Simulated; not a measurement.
Neutral lead, 82 electrons, occupied as [Hg] 6p2 (the NIST ground configuration).

Method: Dirac Kohn-Sham, AM05, spin-unpolarised, spherical densities, finite nucleus; open shells fill j = l - 1/2 first; Fermi nuclear charge, rms radius 5.5012 fm; computed with a radial shooting solver on a logarithmic mesh with Libxc functionals.

Energy parts (eV):
part                       energy
total                  -569042.01
kinetic                 661521.81
electron-nucleus      -1439989.63
Hartree                 219746.75
exchange-correlation    -10320.94

Orbitals (lengths in bohr, moments of r in powers of bohr; r(max) is where P^2 peaks):
orbital,occ.,eigenvalue (eV),r(max)
1s1/2,2,-87851.65,0.009852
2s1/2,2,-15701.65,0.05742
2p1/2,2,-15088.45,0.04199
2p3/2,4,-12901.86,0.04971
3s1/2,2,-3767.557,0.1616
3p1/2,2,-3488.851,0.1505
3p3/2,4,-3001.076,0.1661
3d3/2,4,-2539.339,0.1288
3d5/2,6,-2435.434,0.1331
4s1/2,2,-851.2364,0.3630
4p1/2,2,-730.3729,0.3604
4p3/2,4,-610.7564,0.3922
4d3/2,4,-412.9677,0.3832
4d5/2,6,-390.6313,0.3929
5s1/2,2,-142.5523,0.7897
4f5/2,6,-134.3010,0.3472
4f7/2,8,-129.2656,0.3517
5p1/2,2,-101.1531,0.8275
5p3/2,4,-78.6529,0.9051
5d3/2,4,-21.6201,1.055
5d5/2,6,-19.0290,1.088
6s1/2,2,-11.2367,1.973
6p1/2,2,-3.9677,2.418
6p3/2,0,-2.5642,2.801

The highest occupied level is 6p1/2 at -3.968 eV. The electron density at the nucleus is 2.729e+06 e/bohr^3. The density falls to 0.001 e/bohr^3 at r = 4.61 bohr. For comparison, the ionisation energy in NIST's Atomic Spectra Database is 7.417 eV (measured). In exact Kohn-Sham theory the highest level is minus the ionisation energy, but local and semilocal functionals leave it too shallow, through self-interaction and a potential that decays too fast; potentials with the right tail come closer.

Beside tabulated values, note that spin-unpolarised runs miss the spin-polarisation part of the exchange energy of open shells.

The calculation behind this needed 0.26 s of wall time on one thread (processor not recorded).
